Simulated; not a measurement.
Reactions of CH6AlBSe (`C[Se][BH][AlH2]`).

Gas-phase electronic energies from the program, PBE0-D4/def2-TZVP geometries. CCSD(T)/CBS adds triple-zeta CCSD(T) − MP2 to the extrapolated MP2 energy (def2 sets, frozen cores). This one scheme is used for every species. DFT in def2-TZVPP. B3LYP here is the variant with VWN-RPA as its local correlation; programs differ in this. Elements past krypton have def2 core potentials. For Ga, Ge, Se, Sn outer-core shells are correlated without core-valence functions, which leaves a few kJ/mol of doubt a bond. Scalar relativity is left out up to krypton. Each species was taken in one conformer, which may not be the lowest. Close contacts that the SMILES don't draw, and that count in the energies: H···Al 2.01 Å in `[AlH2][S][AlH][SiH3]`.

```json
{"reaction": "`C[Se][BH][AlH2]` + `C[O][SnH3]` → `C[O][SnH2][Se]C` + `[BH2][AlH2]`", "CCSD(T)/CBS(def2) (eV)": "0.27"}
{"reaction": "`C[Se][BH][AlH2]` + CH₃NH₂ → `C[NH][AlH2]` + `B[Se]C`", "CCSD(T)/CBS(def2) (eV)": "-1.20"}
{"reaction": "`C[Se][BH][AlH2]` + `[SiH3][AlH][SH]` → `[AlH2][S][AlH][SiH3]` + `B[Se]C`", "CCSD(T)/CBS(def2) (eV)": "?"}
{"reaction": "`C[Se][BH][AlH2]` + `[NH2][AlH2]` → `[AlH2][NH][AlH2]` + `B[Se]C`", "CCSD(T)/CBS(def2) (eV)": "-1.21"}
{"reaction": "`C[Se][BH][AlH2]` + GeH₄ → `[AlH2][BH][GeH3]` + `C[SeH]`", "CCSD(T)/CBS(def2) (eV)": "1.16"}
{"reaction": "`C[Se][BH][AlH2]` + `[SiH3][SeH]` → `C[Se][Se][SiH3]` + `[BH2][AlH2]`", "CCSD(T)/CBS(def2) (eV)": "1.01"}
{"reaction": "`C[Se][BH][AlH2]` + `[NH2][GaH2]` → `[NH2][GaH][AlH2]` + `B[Se]C`", "CCSD(T)/CBS(def2) (eV)": "-0.40"}
{"reaction": "`C[Se][BH][AlH2]` + `N=C=O` → `O=C=[N][AlH2]` + `B[Se]C`", "CCSD(T)/CBS(def2) (eV)": "?"}
{"reaction": "`C[Se][BH][AlH2]` + `O[SiH2]O` → `O[SiH2][O][AlH2]` + `B[Se]C`", "CCSD(T)/CBS(def2) (eV)": "?"}
{"reaction": "`C[Se][BH][AlH2]` + `OBO` → `C[Se]B(O)O` + `[BH2][AlH2]`", "CCSD(T)/CBS(def2) (eV)": "0.67"}
```

(1) Fill in the missing values. (Estimate.)

Largest T1 diagnostic: 0.018, for `N=C=O`.

Results:

(1) Computed: `C[Se][BH][AlH2]` + `[SiH3][AlH][SH]` → `[AlH2][S][AlH][SiH3]` + `B[Se]C`: -1.54 eV; `C[Se][BH][AlH2]` + `N=C=O` → `O=C=[N][AlH2]` + `B[Se]C`: -1.73 eV; `C[Se][BH][AlH2]` + `O[SiH2]O` → `O[SiH2][O][AlH2]` + `B[Se]C`: -1.87 eV.

Wall times of runs on species here (4 to 13 atoms): PBE0-D4/def2-TZVPP single point (24 runs), 0.45 to 8.5 s each on 2 to 4 threads, plus one NVIDIA H100 GPU for one of the runs; CCSD(T)/def2-TZVPP single point (24 runs), 1.9 s to 10 min each on 2 to 4 threads, plus one NVIDIA H100 GPU for 4 of the runs; PBE0-D4/def2-TZVP relaxation (24 runs), 2.3 s to 2.3 min each on 2 to 4 threads, plus one NVIDIA H100 GPU for 2 of the runs; PBE0-D4/def2-TZVP vibrational analysis (20 runs), 11 s to 4.4 min each on 2 to 4 threads. They ran on various AMD EPYC, Arm Neoverse and Intel Xeon processors (where recorded). Some hosts and some GPUs were shared with other jobs. The program was a development build.
